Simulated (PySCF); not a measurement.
# Correlation energy of Pb⁺ (lead, charge +1)

[Xe] 4f14 5d10 6s2 6p1, 2P determinant. All numbers are calculated (PySCF 2.14, scalar relativity through the core potential, in aug-cc-pV5Z-PP with ECP60MDF (8s8p6d4f3g2h, 139 functions)). Frozen: 5s2 5p6 5d10; 3 electrons correlated.

```tsv
level	correlation energy (mhartree)
CCSD	-38.12
(T)	-0.50
CCSD(T)	-38.62
```

Diagnostics: T1 = 0.0077, D1 = 0.0174, largest double amplitude 0.070.

Spin-orbit coupling, absent here, splits the open shell strongly.

Cost of the coupled-cluster step: 53 s of wall time on 2 threads of Neoverse-V1 (shared host), for 3 correlated electrons.

Iterations:

```
CC2 = 0
CCSD nocc = (np.int64(2), np.int64(1)), nmo = (130, 130)
frozen orbitals [[0, 1, 2, 3, 4, 5, 6, 7, 8], [0, 1, 2, 3, 4, 5, 6, 7, 8]]
max_cycle = 100
direct = 0
conv_tol = 1e-08
conv_tol_normt = 1e-06
diis_space = 8
diis_start_cycle = 0
Init t2, MP2 energy = -0.0306138458937977
Init E_corr(UCCSD) = -0.0306138458941863
cycle = 1  E_corr(UCCSD) = -0.0355012551367067  dE = -0.00488740924  norm(t1,t2) = 0.0348739
cycle = 2  E_corr(UCCSD) = -0.0371621615668712  dE = -0.00166090643  norm(t1,t2) = 0.013413
cycle = 3  E_corr(UCCSD) = -0.0381235551086069  dE = -0.000961393542  norm(t1,t2) = 0.00552232
cycle = 4  E_corr(UCCSD) = -0.0381150016716258  dE = 8.55343698e-06  norm(t1,t2) = 0.000613959
cycle = 5  E_corr(UCCSD) = -0.0381162190163058  dE = -1.21734468e-06  norm(t1,t2) = 8.33844e-05
cycle = 6  E_corr(UCCSD) = -0.0381166266255042  dE = -4.07609198e-07  norm(t1,t2) = 1.61495e-05
cycle = 7  E_corr(UCCSD) = -0.0381165327953653  dE = 9.38301388e-08  norm(t1,t2) = 3.32033e-06
cycle = 8  E_corr(UCCSD) = -0.0381165592581955  dE = -2.64628301e-08  norm(t1,t2) = 5.70846e-07
cycle = 9  E_corr(UCCSD) = -0.0381165544243746  dE = 4.83382087e-09  norm(t1,t2) = 1.30711e-07
UCCSD converged
E(UCCSD) = -191.6332428643582  E_corr = -0.03811655442437462
UCCSD(T) correction = -0.000498294905275531
```
